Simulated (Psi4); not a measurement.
zinc atom (Zn), singlet.

Here is a job for Psi4.
```
memory 2 GB

molecule {
0 1
  Zn    0.00000000    0.00000000    0.00000000
}

set basis 6-31g

energy('r2scan')
print_variables()
```

Problem. What is the computed number of basis functions (Psi4 with R2SCAN/6-31G)?

Solution. 29, with Cartesian d functions (spherical ones would give 27)
